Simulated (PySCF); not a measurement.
BCl3H2O2Si. Atoms are numbered in the order given.

```xyz
9

Si     0.0351     0.2469     0.0000
Cl    -2.0233     0.6270     0.0000
Cl     0.8466     1.1452     1.6752
Cl     0.8466     1.1452    -1.6752
B      0.2123    -1.7697     0.0000
O      1.4464    -2.3168     0.0000
O     -0.9016    -2.5438     0.0000
H      1.4270    -3.2861     0.0000
H     -1.7250    -2.0343     0.0000
```

Geometry: B3LYP-D3(BJ)/def2-SVP. The structure was generated by enumeration, and PubChem lists no compound with its InChIKey, so it may never have been made. The values are those of a single conformer.

These are PBE/def2-TZVP run with PySCF values and carry that method's errors.

ESP charges are fitted to the potential on shells at 1.4 to 2.0 van der Waals radii. Atomic charges (e):

```
atom  meta-Löwdin  ESP fit
----  -----------  -------
Si1             ?    -0.04
Cl2             ?    -0.09
Cl3             ?    -0.03
Cl4             ?    -0.03
B5              ?     0.50
O6          -0.47    -0.56
O7          -0.47    -0.58
H8           0.35     0.43
H9           0.36     0.39
```

### Question
What belongs in the gaps? (Estimate from the structure and the level; the computed values follow.)

### Answer

- Si1, meta-Löwdin: 0.79
- Cl2, meta-Löwdin: -0.28
- Cl3, meta-Löwdin: -0.25
- Cl4, meta-Löwdin: -0.25
- B5, meta-Löwdin: 0.21

### Question
Give the Mayer and Wiberg (Löwdin basis) orders of the bonds. (An estimate is asked for; the answer gives what the named calculation found.)

### Answer

```json
[
 {"bond": "Si1–Cl2", "Mayer": "1.11", "Wiberg": "1.74"},
 {"bond": "Si1–Cl3", "Mayer": "1.19", "Wiberg": "1.84"},
 {"bond": "Si1–Cl4", "Mayer": "1.19", "Wiberg": "1.84"},
 {"bond": "Si1–B5", "Mayer": "0.85", "Wiberg": "1.00"},
 {"bond": "B5–O6", "Mayer": "1.40", "Wiberg": "2.07"},
 {"bond": "B5–O7", "Mayer": "1.38", "Wiberg": "2.05"},
 {"bond": "O6–H8", "Mayer": "0.86", "Wiberg": "0.93"},
 {"bond": "O7–H9", "Mayer": "0.85", "Wiberg": "0.92"}
]
```
